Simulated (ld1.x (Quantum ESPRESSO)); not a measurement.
Building the TM potential for Pm (Z = 61) (PBE, scalar-relativistic).

Input for ld1.x (Quantum ESPRESSO) 7.5:

```
&input
   title='Pm', zed=61., rel=1, dft='PBE', iswitch=3,
   config='[Xe] 4f5 5d0 6s2 6p0',
   nld=4, rlderiv=3.15, eminld=-5.0, emaxld=5.0, deld=0.02
 /
 &inputp
   pseudotype=2, tm=.true., lloc=0,
   nlcc=.true., rcore=1.65,
   file_pseudopw='Pm.UPF', file_wfcaegen='ae.wfc', file_wfcncgen='nc.wfc', file_beta='beta', file_chi='chi'
 /
4
5P  2  1   6.00   0.00  1.90  1.90  0.0
5D  3  2   0.00   0.00  2.90  2.90  0.0
4F  4  3   5.00   0.00  1.60  1.60  0.0
5S  1  0   2.00   0.00  1.95  1.95  0.0
 &test
   configts(1)='4f5 5s2 5p6 5d0 6s2 6p0'
 /
```

Command:

```bash
ld1.x < Pm.in > Pm.out
```

The program printed (shortened: banner, matrices, multipoles, cross overlaps and the repeated all-electron block are left out):

```
Program LD1 v.7.5
     --------------------------- All-electron run ----------------------------

     Pm
     scalar relativistic calculation

     atomic number is 61.00
     dft =PBE   lsd =0 sic =0 latt =0  beta=0.20 tr2=1.0E-14
     Exchange-correlation= PBE
                           (   1   4   3   4   0   0   0)
     mesh =1259 r(mesh) = 100.89962 a.u. xmin = -7.00 dx = 0.01250
     1 Ry =  13.60569312 eV, c = 137.03599908

     n l     nl                  e(Ry)          e(Ha)          e(eV)
     1 0     1S 1( 2.00)     -3309.2406     -1654.6203    -45024.5119
     2 0     2S 1( 2.00)      -538.0379      -269.0189     -7320.3782
     2 1     2P 1( 6.00)      -480.4554      -240.2277     -6536.9290
     3 0     3S 1( 2.00)      -117.3281       -58.6640     -1596.3299
     3 1     3P 1( 6.00)       -99.2502       -49.6251     -1350.3677
     4 0     4S 1( 2.00)       -23.3280       -11.6640      -317.3940
     4 1     4P 1( 6.00)       -17.3969        -8.6985      -236.6970
     3 2     3D 1(10.00)       -74.4846       -37.2423     -1013.4152
     5 0     5S 1( 2.00)        -3.0775        -1.5388       -41.8717
     5 1     5P 1( 6.00)        -1.6663        -0.8331       -22.6710
     4 2     4D 1(10.00)        -9.0225        -4.5113      -122.7576
     4 3     4F 1( 5.00)        -0.1582        -0.0791        -2.1523
     5 2     5D 1( 0.00)        -0.1325        -0.0662        -1.8027
     6 0     6S 1( 2.00)        -0.2603        -0.1302        -3.5419
     6 1     6P 1( 0.00)        -0.0897        -0.0448        -1.2198

     final scf error:  5.3E-15 reached in  32 iterations

     Etot =  -20041.139296 Ry,  -10020.569648 Ha, -272673.591103 eV

     Ekin =   21377.325812 Ry,   10688.662906 Ha,  290853.334783 eV
     Encl =  -48731.525912 Ry,  -24365.762956 Ha, -663026.186974 eV
     Eh   =    7770.315099 Ry,    3885.157549 Ha,  105720.522701 eV
     Exc  =    -457.254295 Ry,    -228.627147 Ha,   -6221.261614 eV

     normalization and overlap integrals

     s(1S/1S) =  1.000000  <r> =   0.0232  <r2> =    0.0007  r(max) =   0.0148
     s(2S/2S) =  1.000000  <r> =   0.0990  <r2> =    0.0116  r(max) =   0.0843
     s(2P/2P) =  1.000000  <r> =   0.0871  <r2> =    0.0093  r(max) =   0.0673
     s(3S/3S) =  1.000000  <r> =   0.2605  <r2> =    0.0775  r(max) =   0.2379
     s(3P/3P) =  1.000000  <r> =   0.2588  <r2> =    0.0776  r(max) =   0.2350
     s(4S/4S) =  1.000000  <r> =   0.5929  <r2> =    0.3966  r(max) =   0.5497
     s(4P/4P) =  1.000000  <r> =   0.6278  <r2> =    0.4481  r(max) =   0.5779
     s(3D/3D) =  1.000000  <r> =   0.2362  <r2> =    0.0657  r(max) =   0.1924
     s(5S/5S) =  1.000000  <r> =   1.4405  <r2> =    2.3351  r(max) =   1.2861
     s(5P/5P) =  1.000000  <r> =   1.6938  <r2> =    3.2647  r(max) =   1.4574
     s(4D/4D) =  1.000000  <r> =   0.6882  <r2> =    0.5498  r(max) =   0.6000
     s(4F/4F) =  1.000000  <r> =   1.0687  <r2> =    1.6306  r(max) =   0.6387
     s(5D/5D) =  1.000000  <r> =   3.3295  <r2> =   13.9176  r(max) =   2.2015
     s(6S/6S) =  1.000000  <r> =   4.3769  <r2> =   21.7639  r(max) =   3.7215
     s(6P/6P) =  1.000000  <r> =   6.1009  <r2> =   42.8032  r(max) =   5.0235

     ------------------------ End of All-electron run ------------------------

     --------------------- Generating NC pseudopotential ---------------------

      Generating local pot.: lloc=0, matching radius rcloc =   1.9500

      Computing core charge for nlcc:

       r > 1.65 : true rho core
       r < 1.65 : rho core = a sin(br)/r    a=   0.52  b=   1.74

      Integrated core pseudo-charge :   2.49

      Wfc   5P  rcut= 1.895  Using Troullier-Martins method

      Wfc   5D  rcut= 2.898  Using Troullier-Martins method

      Wfc   4F  rcut= 1.591  Using Troullier-Martins method

     ------------------- End of pseudopotential generation -------------------

     Computing logarithmic derivative in   3.14368
     Computing logarithmic derivative in   3.14368
     Computing the partial wave expansion
       no projector for channel:   0
     R is outside the sphere for l=    1 j= 0.00
     R is outside the sphere for l=    2 j= 0.00
     R is outside the sphere for l=    3 j= 0.00

     ---------------------- Testing the pseudopotential ----------------------

     Pm
     scalar relativistic calculation

     atomic number is 61.00   valence charge is 15.00
     dft =PBE   lsd =0 sic =0 latt =0  beta=0.20 tr2=1.0E-14
     mesh =1259 r(mesh) = 100.89962 xmin = -7.00 dx = 0.01250

     n l     nl             e AE (Ry)        e PS (Ry)    De AE-PS (Ry)
     4 3     4F   1( 5.00)       -0.15819       -0.15819       -0.00000
     1 0     5S   1( 2.00)       -3.07751       -3.07752        0.00000
     2 1     5P   1( 6.00)       -1.66629       -1.66629        0.00001
     3 2     5D   1( 0.00)       -0.13249       -0.13249       -0.00000
     2 0     6S   1( 2.00)       -0.26032       -0.27908        0.01876  !
     3 1     6P   1( 0.00)       -0.08965       -0.09039        0.00074

     eps = 8.4E-15  iter = 19

     Etot =  -20041.139296 Ry,  -10020.569648 Ha, -272673.591103 eV
     Etotps =  -135.956152 Ry,     -67.978076 Ha,   -1849.777685 eV

     Ekin =     116.717895 Ry,      58.358947 Ha,    1588.027861 eV
     Encl =    -273.089550 Ry,    -136.544775 Ha,   -3715.572619 eV
     Ehrt =     121.965214 Ry,      60.982607 Ha,    1659.421272 eV
     Ecxc =     -17.563990 Ry,      -8.781995 Ha,    -238.970255 eV
     (Ecc =      -0.794031 Ry,      -0.397015 Ha,     -10.803341 eV)
     Epseu=     -83.985721 Ry,     -41.992860 Ha,   -1142.683944 eV

     ---------------------- End of pseudopotential test ----------------------
```

ld1.x takes every shell without a wave as core, so the model core holds the 6s electrons as well and exchange and correlation see them twice. This cancels in the reference configuration, but the file is broken for other ones, and its errors say nothing about a proper core correction.

Generation and configuration tests took about 2.7 s on one core of a shared server CPU.
